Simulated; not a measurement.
A geometry optimisation was started from the structure below. Pb2Br2, start arrangement: two intended bridges, folded.

```xyz
4

Pb    -0.4419    -0.5793    -1.5960
Pb    -0.4419    -0.5793     1.5960
Br     1.9468    -0.5793     0.0000
Br    -1.0630     1.7378     0.0000
```
Charge 0, spin multiplicity 1.

Level of theory: PBE0-D3(BJ)/def2-TZVP with def2 ECPs, restricted as run.

After 5 energy evaluations the energy has fallen by 2.99 kcal/mol and the folded arrangement with two Br bridges is kept. Against the start: no bond is broken or formed, and the Pb1–Pb2 distance shortens (3.19 → 2.98 Å). The end point (C2v): minimum.

Final geometry:
Bond lengths (Å): Pb1–Pb2 2.980, Pb1–Br3 2.845, Pb1–Br4 2.845, Pb2–Br3 2.845, Pb2–Br4 2.845; angles (°): Pb2–Pb1–Br3 58.4, Pb2–Pb1–Br4 58.4, Br3–Pb1–Br4 82.2, Pb1–Pb2–Br3 58.4, Pb1–Pb2–Br4 58.4, Br3–Pb2–Br4 82.2, Pb1–Br3–Pb2 63.2, Pb1–Br4–Pb2 63.2.

Spin–orbit coupling is left out, which matters for heavy atoms. Bonds are judged by distance (1.2 times the sum of covalent radii, 1.32 for bridging hydrogen, 1.5 where pieces are held stiffly; atoms across a flat four-ring of two O, N, S or halogen bridges, and doubly bridged s-block atoms, are not joined).
